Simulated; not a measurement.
Reactions of CH4GeO, SMILES `O=[CH][GeH3]`.

Gas-phase electronic energies from the program, PBE0-D4/def2-TZVP geometries. CCSD(T)/CBS is the MP2 limit (def2-TZVPP, def2-QZVPP) plus CCSD(T) − MP2 in def2-TZVPP, frozen cores. This one scheme is used for every species, atoms too. Double bonds are as drawn, so ΔE can hold a change between cis and trans. DFT in def2-TZVPP. No spin–orbit coupling; open shells (•) take unrestricted orbitals. Spin–orbit coupling would lower the free atoms: a little for C, O; clearly for Ge. Bonds to Ge are less sure, by a few kJ/mol each and by 10 to 20 or more in all where they break to atoms, as the def2 sets lack core-valence functions. Scalar relativity is left out up to krypton. One conformer a species, not always the lowest.

| reaction | CCSD(T)/CBS(def2) (eV) |
| --- | --- |
| `O=[CH][GeH3]` + `O[Si@H]1O[C@H]1F` → `F[C@H]1O[Si@H]1[GeH3]` + `O=CO` | ? |
| `O=[CH][GeH3]` + `C[SiH2]O` → `C[SiH2][O][GeH3]` + `C=O` | -0.65 |
| `O=[CH][GeH3]` → C• + Ge• + 4 H• + O• | ? |
| `O=[CH][GeH3]` + `B[SiH2]C=N` → `B[SiH2][GeH3]` + `N=CC=O` | -0.66 |
| `O=[CH][GeH3]` + `C/C=N\[SiH2]Cl` → `O=[CH][GeH2][Cl]` + `C/C=N\[SiH3]` | 0.40 |
| `O=[CH][GeH3]` + `BC(F)F` → `B[CH](F)[GeH3]` + `O=CF` | -1.02 |
| `O=[CH][GeH3]` → `C=O` + `[GeH2]` | 1.50 |
| `O=[CH][GeH3]` + `[OH][GeH]([Cl])[Cl]` → `[Cl][GeH]([Cl])[GeH3]` + `O=CO` | ? |
| `O=[CH][GeH3]` + `OC(F)(F)F` → `O=COC(F)(F)F` + GeH₄ | -0.23 |
| `O=[CH][GeH3]` + `SS` → `S[S][GeH3]` + `C=O` | -0.74 |

Problem. Fill in the missing values. (Estimate.)

Solution. The calculation gave: `O=[CH][GeH3]` + `O[Si@H]1O[C@H]1F` → `F[C@H]1O[Si@H]1[GeH3]` + `O=CO`: +0.35 eV; `O=[CH][GeH3]` → C• + Ge• + 4 H• + O•: +23.95 eV; `O=[CH][GeH3]` + `[OH][GeH]([Cl])[Cl]` → `[Cl][GeH]([Cl])[GeH3]` + `O=CO`: -0.58 eV.

Largest T1 diagnostic: 0.016, for `O=CO`.

Wall times of runs on species here (3 to 12 atoms): PBE0-D4/def2-TZVPP single point (24 runs), 0.35 to 11 s each; MP2/def2-QZVPP single point (17 runs), 7.5 to 55 s each; PBE0-D4/def2-TZVP relaxation (24 runs), 2.5 s to 2.2 min each; PBE0-D4/def2-TZVP vibrational analysis (22 runs), 3 s to 3.4 min each. They ran on 2 to 4 threads of various AMD EPYC, Arm Neoverse and Intel Xeon processors (where recorded). Some hosts were shared, so the times are rough. The program was a development build.
